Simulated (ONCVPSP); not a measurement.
**Pseudopotentials across the periodic table**

Generated with ld1.x 7.5 (TM, RRKJ, ultrasoft, PAW), atompaw 4.2 or ONCVPSP 4.0.1. The cutoff is in Ry: for ld1.x and atompaw files where the sum of valence levels is converged to 10 mRy in a Bessel basis, for ONCV files where the hardest occupied wave has 1 mHa per electron of residual kinetic energy. The error is the largest all-electron minus pseudo excitation energy over each file’s own test configurations (ionisations up to +4, promotions, holes and added fractions of an electron), all of which were solved. The labels leave out finer settings (local radius, basis sizes, second energies), which also bear on the numbers. Spin-polarised tests are not counted. The rows are a selection from randomly drawn settings: files with unsolved tests, undetermined cutoffs or missed reference levels are left out.

A true bound ghost makes a file unfit for plane-wave use even where its test errors are small: the radial tests pick states by their node count and pass the ghost by.

```tsv
element	potential	cutoff (Ry)	largest error (meV)	bound ghosts
Li	ONCV, PBE, scalar-relativistic, rc 0.65/0.60/0.50 (spd), local smoothed, core correction no, reference 1s2, qcut 18.9/15.6/17.7, projectors 2/1/2	222	+85	none
O	ONCV, PBE, fully relativistic, rc 0.80/1.80/1.90 (spd), local s, core correction yes, reference 2s2 2p2, qcut 8.2/8.9/5, projectors 0/2/2	108	+446	none
O	ONCV, revPBE, scalar-relativistic, rc 0.70/1.65/1.75 (spd), local smoothed, core correction yes, reference 2s2 2p3, qcut 10.1/8.4/3.7, projectors 1/3/1	86	+2830	none
Se	ONCV, PBE, scalar-relativistic, rc 1.55/2.00 (sp), local smoothed, core correction no, reference 4s1.75 4p4.25, qcut 4.4/4, projectors 2/2	32	-35	none
Br	ONCV, PBE, scalar-relativistic, rc 1.00/0.80/0.90 (spd), local smoothed, core correction no, reference 3s2 3p6 3d10 4s2 4p4, qcut 15/18.6/16.2, projectors 2/2/2	234	-4.9	none
U	ONCV, PBE, fully relativistic, rc 2.80/2.60/4.00/1.40 (spdf), local smoothed, core correction yes, reference 5f3 6s2 6p6 6d1 7s1.5, qcut 4.1/4.6/4.5/7.2, projectors 2/2/1/1	265	+47	s
```

(1) Fill in the row for Bi: ONCV, PBEsol, scalar-relativistic, rc 1.40/1.75/1.55 (spd), local smoothed, core correction yes, reference 5s2 5p6 5d10 6s2 6p3, qcut 10.8/6.3/10.1, projectors 2/2/2.

(2) Fill in the row for Sn: ONCV, PBE, scalar-relativistic, rc 1.75/2.40/2.60 (spd), local smoothed, core correction yes, reference 5s2 5p2, qcut 3.9/3.9/3.7, projectors 2/3/2.

Answers

(1) cutoff 76 Ry, largest error -186 meV, bound ghosts: none.

(2) cutoff 116 Ry, largest error -335 meV, bound ghosts: s.

Timing: 8 timed runs behind this took 3 to 11 s of wall time each (median 4.8 s), on one thread (processor not recorded).
